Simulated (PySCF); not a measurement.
Family: butyltin and kin on the adamantane-like cage (RSn)4O6. Gas-phase values, no solvent. Each species was relaxed from one start; no search for lower structures was made at this level. In the def2 sets, heavy atoms carry core potentials.

All values below come from PBE-D3(BJ)/def2-SVP // PBE0-D3(BJ)/def2-SVP (PySCF). Excitations are Tamm–Dancoff values on a coarser integration grid. The basis has no diffuse functions, so Rydberg states are missing or too high.

```tsv
species	S1 oscillator strength	dipole moment (D)	HOMO (eV)	S1 excitation (TDA) (eV)
R = H ((HSn)4O6)	0.000	0.00	-6.53	3.98
R = CH3 ((CH3Sn)4O6)	0.000	0.03	-5.96	3.92
R = CH2=CH ((CH2=CHSn)4O6)	0.000	0.56	-6.07	3.88
```
